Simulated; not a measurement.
A set of 12 reactions (ligand exchange), with CCSD(T)/CBS values in kJ/mol:

```json
{"reaction": "`[SiH3][AlH][S][SiH3]` + `[F][AlH][SH]` → `[F][AlH][S][SiH3]` + `[AlH2][S][SiH3]`", "ΔE": "-50.4"}
{"reaction": "`[SiH3][SiH2][S][GeH3]` + `COB(O)S` → `COB(S)O[SiH3]` + `[SiH3][S][GeH3]`", "ΔE": "-83.1"}
{"reaction": "`O=C([SeH])O[SiH3]` + `C[SiH2]O` → `C[SiH2]O[SiH3]` + `O=C(O)[SeH]`", "ΔE": "-25.5"}
{"reaction": "`O[SiH2][SiH2]CCl` + `C=N` → `C=N[SiH2][SiH2]O` + `CCl`", "ΔE": "-44.1"}
{"reaction": "`F[BH][AlH2]` + `O=CN[SiH3]` → `O=C[N]([AlH2])[SiH3]` + `BF`", "ΔE": "-139.1"}
{"reaction": "`C[N](C)[In]([F])[SH]` + HBr → `[F][In]([SH])[Br]` + `CNC`", "ΔE": "-116.8"}
{"reaction": "`P[SiH]1CC1` + CH₃SH → `CSP` + `C1C[SiH2]1`", "ΔE": "18.0"}
{"reaction": "`BOCO[SiH3]` + `[OH][Cd][Cl]` → `[SiH3][O][Cd][Cl]` + `BOCO`", "ΔE": "-22.4"}
{"reaction": "`C[S][Sn][OH]` + NH₃ → `[NH2][Sn][OH]` + CH₃SH", "ΔE": "58.1"}
{"reaction": "`[F][AlH][SH]` + `C=C(O)[SiH3]` → `C=C([SiH3])[O][AlH][F]` + H₂S", "ΔE": "-21.0"}
{"reaction": "`O=C(S)N[SiH3]` + `[OH][GeH]([OH])[OH]` → `[OH][GeH]([OH])[O][SiH3]` + `NC(=O)S`", "ΔE": "-46.0"}
{"reaction": "`C[N](C)[Hf]([F])([F])[F]` + H₂S → `[F][Hf]([F])([F])[SH]` + `CNC`", "ΔE": "-17.8"}
```

Gas-phase electronic energies from the program, PBE0-D4/def2-TZVP geometries. CCSD(T)/CBS adds triple-zeta CCSD(T) − MP2 to the extrapolated MP2 energy (def2 sets, frozen cores). This one scheme is used for every species. DFT in def2-TZVPP. Elements past krypton have def2 core potentials. For Br, Cd, Ge, Hf, In, Se, Sn outer-core shells are correlated without core-valence functions, which leaves a few kJ/mol of doubt a bond. Scalar relativity is left out up to krypton. Each species was taken in one conformer, which may not be the lowest.

Problem. Give the mean, mean absolute and largest difference (level minus CCSD(T)/CBS, kJ/mol) for: r2SCAN-D4, PBE0-D4, ωB97X-V, ωB97M-V, B2PLYP, PBE, PBE0, MP2/def2-TZVPP, CCSD/def2-TZVPP, CCSD(T)/def2-TZVPP, HF/def2-QZVPP, SCS-MP2/def2-QZVPP, HF/CBS(def2), MP2/CBS(def2). (An estimate is asked.)

Solution. The program gave:
```tsv
level	mean	mean absolute	largest
r2SCAN-D4	-0.1	4.0	-9.3
PBE0-D4	3.0	6.7	17.9
ωB97X-V	-1.2	2.9	7.5
ωB97M-V	-2.3	2.5	-8.4
B2PLYP	-3.2	3.5	-7.9
PBE	5.5	8.5	23.9
PBE0	2.1	7.5	18.4
MP2/def2-TZVPP	-2.2	4.0	-13.3
CCSD/def2-TZVPP	-1.5	3.2	-6.8
CCSD(T)/def2-TZVPP	0.1	2.3	4.2
HF/def2-QZVPP	-14.1	14.9	-38.3
SCS-MP2/def2-QZVPP	-4.2	4.6	-12.6
HF/CBS(def2)	-14.2	14.9	-38.2
MP2/CBS(def2)	-2.3	3.6	-11.8
```

The largest T1 diagnostic in the set is 0.017, for `[NH2][Sn][OH]` (customary mark 0.02).

CCSD(T)/CBS is a level of theory with its own doubt, and the functionals carry their triple-zeta basis error, so these figures describe this set and don't rank the functionals.

Wall-clock times of runs on species here (2 to 13 atoms): PBE0-D4/def2-TZVPP single point (44 runs), 0.25 to 6.5 s each on 2 to 4 threads, plus one NVIDIA H100 GPU for 3 of the runs; wB97X-V/def2-TZVPP single point (44 runs), 0.45 to 15 s each on 2 to 4 threads, plus one NVIDIA H100 GPU for 3 of the runs; MP2/def2-QZVPP single point (33 runs), 4 to 38 s each on 2 to 4 threads, plus one NVIDIA H100 GPU for 4 of the runs; PBE0-D4/def2-TZVP vibrational analysis (35 runs), 2.1 s to 6.1 min each on 2 to 4 threads, plus one NVIDIA H100 GPU for one of the runs. They ran on various AMD EPYC, Arm Neoverse and Intel Xeon processors (where recorded). Some hosts and some GPUs were shared, so the times are rough. The program was a development build.
